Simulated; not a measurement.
An input meant for (H3Sn)2O (Sn2OH6) (charge 0, singlet).

```yaml
crystal:
  periodic: [false, false, false]
  atoms:
    - {symbol: Sn, position_ang: [-0.234130, 1.738698, 0.435825]}
    - {symbol: H, position_ang: [-1.801103, 2.365410, 0.138881]}
    - {symbol: H, position_ang: [-0.092882, 1.150904, 2.046725]}
    - {symbol: H, position_ang: [0.991171, 2.879533, 0.076010]}
    - {symbol: O, position_ang: [0.028382, 0.228829, -0.812609]}
    - {symbol: Sn, position_ang: [0.236240, -1.714706, -0.519719]}
    - {symbol: H, position_ang: [-1.176501, -2.304350, 0.260690]}
    - {symbol: H, position_ang: [1.623477, -1.971840, 0.460706]}
    - {symbol: H, position_ang: [0.425326, -2.372478, -2.086509]}
basis:
  gaussian: {orbitals: def2-SVPD, final_grid: {core_spheres: 5, valence_spheres: 4, degree: 11}}
total_charge: -2
hamiltonian: {xc: {name: PBE0}}
scf: {lower_state_search: off}
```

```sh
$ dft run in.yaml --threads 4 --pin off --events-out ev --progress --plain --max-ram 3916MiB
```

Output, abridged:

```
Functional definition: PBE0
1399 factors; their error is unknown
mean field evaluation 1: about -13788.3765 eV, gradient 5.8e1 eV
mean field evaluation 2: about -13763.1254 eV, gradient 1.2e2 eV
mean field evaluation 4: about -13797.7021 eV, gradient 7.9e0 eV
mean field evaluation 8: about -13798.0305 eV, gradient 7.7e-1 eV
mean field evaluation 16: about -13798.1626 eV, gradient 2.6e-2 eV
mean field -13798.16258701 eV, -507.0731223422 hartree, gradient 4.9e-6 eV, S^2 0.000000; 0 other end points of the search recorded, 0 dependent functions left out
reference -13798.16260507 eV, -507.0731230058 hartree; 30, 30 occupied and 105, 105 virtual orbitals, 1399 factors
Total energy: -13798.16260507 eV, -507.0731230058 hartree
Checks for a lower state left out: stability, starts, cluster_reference, orbital_swaps, neighbouring_geometries, increment
```

In this input the charge is far from what the species holds (-2 typed, 0 meant). Self-consistency was reached. The result belongs to that input, not to the species as meant.

In the def2 sets Sn takes a core potential; there is no spin–orbit coupling. A multiply charged anion in the gas phase is held together partly by the finite basis.

Timing: the run behind this (9 atoms in its input) took 0.85 s of wall time on 4 threads of Arm Neoverse V2. The host was shared, so the time is rough. The program was a development build.
